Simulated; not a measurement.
A nudged elastic band was laid between two geometries of C2H5BFN (10 atoms, charge 0, multiplicity 1).

Method: RKS PBE0-D4/def2-SVP.

```yaml
movable_images: 9
climbing_image: yes
spring: 5.0 eV/Å²
optimiser: quadratic models (default)
start_path: IDPP
force_threshold: 0.05 eV/Å
iteration_limit: 60
end_points: relaxed
```

Image 0:

```xyz
10
Properties=species:S:1:pos:R:3
B -1.664 0.270 0.904
C -0.547 -0.413 0.159
C 0.601 0.223 -0.218
N 1.649 -0.291 -0.884
F 0.809 1.499 0.056
H -1.589 1.440 1.208
H -2.659 -0.351 1.208
H -0.596 -1.469 -0.127
H 1.641 -1.255 -1.182
H 2.437 0.295 -1.120
```

Image 10:

```xyz
10
Properties=species:S:1:pos:R:3
B -1.498 -0.298 0.561
C -0.280 -0.932 -0.040
C 0.840 -0.216 -0.374
N 1.054 1.099 -0.263
F 1.896 -0.830 -0.889
H -1.532 0.903 0.780
H -2.478 -0.945 0.849
H -0.198 -2.002 -0.249
H 0.328 1.678 0.135
H 1.951 1.492 -0.507
```

What changes between the two ends?

No bond is made or broken. The dihedral H8–C2–C3–F5 goes from -180 to -1°.

Give the energies along the band, and the barrier.

The forces met the threshold. The highest image is number 5 of 0 to 10, 1.18 eV above the first end and 1.26 eV above the last; the last end lies 0.08 eV below the first. A vibrational analysis at the climbing image gives one clearly imaginary mode, 542i cm⁻¹: a first-order saddle point.

| image | path coordinate (Å) | energy (eV) | dihedral H8–C2–C3–F5 (°) |
| --- | --- | --- | --- |
| 0 | 0.00 | 0.00 | -180 |
| 1 | 0.57 | 0.05 | -172 |
| 2 | 1.14 | 0.21 | -164 |
| 3 | 1.72 | 0.48 | -153 |
| 4 | 2.29 | 0.87 | -131 |
| 5 | 2.86 | 1.18 | -93 |
| 6 | 3.44 | 0.86 | -56 |
| 7 | 4.02 | 0.43 | -34 |
| 8 | 4.60 | 0.13 | -21 |
| 9 | 5.18 | -0.03 | -11 |
| 10 | 5.76 | -0.08 | -1 |

What is the geometry of the highest image?


```xyz
10
Properties=species:S:1:pos:R:3
B -1.627 0.004 0.481
C -0.301 -0.639 0.588
C 0.786 0.136 0.172
N 1.316 0.166 -1.028
F 1.393 1.009 0.963
H -1.730 1.129 0.022
H -2.628 -0.592 0.822
H -0.106 -1.639 0.989
H 0.903 -0.423 -1.740
H 2.076 0.799 -1.266
```

What are the harmonic wavenumbers there?

542i, 176, 211, 496, 542, 613, 665, 687, 744, 808, 923, 953, 1042, 1059, 1162, 1343, 1394, 1506, 1686, 2513, 2602, 3197, 3563, 3727 cm⁻¹.

Time of the run: 2.3 min on 2 threads of Intel(R) Xeon(R) Platinum 8488C (Sapphire Rapids), on a shared host, peak memory 0.2 GiB.
